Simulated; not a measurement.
Consider the redistribution: `B[SiH]1BS1` + `SC[SiH2][SeH]` → `[SeH][SiH]1BS1` + `B[SiH2]CS`.

Isolated molecules relaxed with PBE0-D4/def2-TZVP; ΔE leaves out vibrations. CCSD(T)/CBS adds triple-zeta CCSD(T) − MP2 to the extrapolated MP2 energy (def2 sets, frozen cores). Functionals use def2-TZVPP. For Se outer-core shells are correlated without core-valence functions, which leaves a few kJ/mol of doubt a bond. Scalar relativity is left out up to krypton. Each species was taken in one conformer, which may not be the lowest.

| level | ΔE (kJ/mol) |
| --- | --- |
| revPBE-D4 | 23.1 |
| r2SCANh | 20.4 |
| BHLYP | 14.4 |
| CAM-B3LYP | 15.0 |
| RPA@PBE/def2-TZVPP | 18.9 |
| HF/def2-TZVPP | 9.3 |
| MP2/def2-QZVPP | 18.1 |
| HF/CBS(def2) | 9.4 |

Question: What does CCSD(T)/CBS give? (Best estimate.)

Answer: The calculation gave: +18.2 kJ/mol. The listed levels differ from it by 4.9, 2.2, -3.8, -3.2, 0.7, -8.9, -0.1, -8.8 kJ/mol.

Question: What do rigid-rotor, harmonic-oscillator terms from PBE0-D4/def2-TZVP frequencies (298.15 K, 1 bar) make of the CCSD(T)/CBS value? (Estimate.)

Answer: Computed: ΔZPE = -1.9 kJ/mol, ΔH = +17.3 kJ/mol, ΔS = 10 J/(mol·K), ΔG = +14.5 kJ/mol.

Largest T1 diagnostic among the species: 0.020.

Leaving LDA and LC-ωPBE aside and taking each functional with its dispersion term where it has one, the values, not all of them listed here, spread over 8.5 kJ/mol, from ωB97X-V to BLYP-D4. LDA lies +3.9 kJ/mol from PBE without D4. From BLYP to BHLYP (50 % exact exchange), in def2-TZVPP and without D4, ΔE moves by −5.2 kJ/mol.

CCSD(T)/CBS has its own doubt, a few kJ/mol and more with outer-core shells, so smaller differences from it don't rank the levels.

Wall-clock times of runs on species here (7 to 11 atoms): revPBE-D4/def2-TZVPP single point (4 runs), 2.1 to 3.9 s each; LC-wPBE/def2-TZVPP single point (4 runs), 2.7 to 4.8 s each; MP2/def2-QZVPP single point (4 runs), 17 to 37 s each; PBE0-D4/def2-TZVP vibrational analysis (4 runs), 93 s to 3.8 min each. They ran on 2 to 4 threads of Arm Neoverse V1 or Arm Neoverse V2 (where recorded). Some hosts were shared, so the times are rough. The program was a development build.
